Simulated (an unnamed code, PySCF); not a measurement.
Energy difference R1 → P1, each structure at its B3LYP-D3(BJ)/def2-TZVP stationary point, reached from a drawn start; harmonic modes at that level show minima.
R1, BClGeH6O (SMILES B[O][GeH3].Cl) (charge 0, multiplicity 1):
```xyz
10

O      0.3666     0.0757    -0.0349
Ge    -1.4084    -0.1099     0.3522
H     -1.5926    -1.5946     0.6745
H     -2.1406     0.3119    -0.9239
H     -1.6981     0.8078     1.5460
B      1.2664     0.8613     0.5925
H      0.9318     1.5438     1.5196
H      2.3903     0.8462     0.1896
H      0.8730    -0.9665    -1.4514
Cl     1.0115    -1.7756    -2.4643
```
P1, BClGeH6O (SMILES BO.[Cl][GeH3]) (charge 0, multiplicity 1):
```xyz
10

Ge    -1.1281    -1.5496     1.1512
H     -1.5752    -2.7463     1.9981
H     -1.6390    -1.6292    -0.2875
H     -1.4322    -0.2114     1.8250
Cl     1.0604    -1.7061     1.0420
B      0.9674     1.9203    -1.3844
H      0.2628     2.7502    -1.8727
H      2.1578     1.9353    -1.5110
O      0.3635     0.9471    -0.6718
H      0.9625     0.2897    -0.2889
```

P less R. No zero-point or thermal terms; no spin–orbit coupling. One arrangement of each flexible species, with no search for the lowest. No counterpoise correction.

Frozen-core correlation throughout. In cc and def2 sets filled d and f shells under p-block atoms count as core. CBS: X⁻³ extrapolation of the correlation energy, Hartree–Fock from the larger set.

Programs: unnamed code (Gaussian orbitals); PySCF for the D3/D4 terms. No computed number here is a measurement.

PBE/def2-TZVPPD gives -45.2 kJ/mol for the reaction energy.

**Question.** How do the other levels lie against it? Give each less PBE: PBE-D3(BJ)/def2-TZVPPD, r2SCAN/def2-TZVPPD, B3LYP/def2-TZVPPD, wB97M-V/def2-TZVPPD, B2PLYP/def2-TZVPPD, MP2/CBS(def2-TZVPPD, def2-QZVPPD), MP2/CBS(def2-TZVPPD, def2-QZVPPD) + ΔCCSD(T)/def2-TZVPPD.

**Answer.** PBE-D3(BJ)/def2-TZVPPD 1.2; r2SCAN/def2-TZVPPD 1.8; B3LYP/def2-TZVPPD 2.0; wB97M-V/def2-TZVPPD 0.8; B2PLYP/def2-TZVPPD 5.6; MP2/CBS(def2-TZVPPD, def2-QZVPPD) 5.9; MP2/CBS(def2-TZVPPD, def2-QZVPPD) + ΔCCSD(T)/def2-TZVPPD 4.6 kJ/mol. 7 of 7 lie above PBE; the widest gap is to MP2/CBS(def2-TZVPPD, def2-QZVPPD).

The unnamed code is a program for electronic structure.
